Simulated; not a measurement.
**Four-centre ligand exchange**

Start structure (GeNH7O, singlet), relaxed at PBE0-D4/def2-TZVP:

```
atom    x (Å)    y (Å)    z (Å)
 Ge1  -0.8819   0.7600  -0.6901
  O2  -0.6137   0.7437   1.0875
  H3  -1.3719  -0.6156  -1.1513
  H4  -1.9994   1.8103  -0.9175
  H5   0.3966   1.2123  -1.4018
  H6   0.9747  -0.7919   1.0440
  N7   1.2793  -1.2164   0.1747
  H8  -1.1934   1.3703   1.5237
  H9   1.1352  -2.2154   0.2489
 H10   2.2743  -1.0574   0.0818
```

The step: GeH₄O ([OH][GeH3]) + NH₃ → GeNH₅ ([NH2][GeH3]) + H₂O; bonds formed: Ge1–N7, O2–H6; bonds broken: Ge1–O2, H6–N7. Program: an electronic-structure code. Basis: def2-TZVPP and def2-QZVPP. Cores are frozen in the correlated methods. Filled d shells of the heavier atoms are correlated. The def2 sets are not built for correlating such inner shells, so the correlated values are less sure here. Extrapolation: Hartree–Fock as exp(−7.88 √X), correlation as X^−2.97. Energies below are by CCSD(T) at an estimated basis limit (MP2 extrapolated from triple and quadruple zeta, plus CCSD(T) − MP2 in triple zeta).

(1) What are the electronic barrier and the energy of the step, from the start structure to the end structure? (An estimate is asked for; the value comes from the calculation.)

T1 diagnostic: at most 0.012.

Results:

(1) The calculation gives: Barrier 131.1 kJ/mol; step energy 11.1 kJ/mol (uphill); reverse barrier, their difference, 120.0 kJ/mol. Barrier and step energy count from the start structure, the reverse barrier from the end structure.

The saddle point: One imaginary mode of 708i cm⁻¹.
| pair | start (Å) | saddle (Å) | end (Å) |
| --- | --- | --- | --- |
| Ge1–N7 | 3.05 | 2.00 | 1.86 |
| O2–H6 | 2.21 | 1.36 | 0.98 |
| Ge1–O2 | 1.80 | 2.17 | 3.62 |
| H6–N7 | 1.01 | 1.15 | 1.94 |

Zero-point energy (harmonic, PBE0-D4): ZPE is 193.2 kJ/mol at the start and 188.3 kJ/mol at the saddle, so the barrier goes from 131.1 to 126.2 kJ/mol.

Labels in which every atom is bracketed show which atoms are joined, not bond orders.

For scale, one of the runs: CCSD(T)/def2-TZVPP, 208 basis functions (an equivalent command: `dft run in.yaml --threads 4`). Hardware: 4 CPU threads, shared host. Wall time 78 s; peak host memory 2.9 GiB.
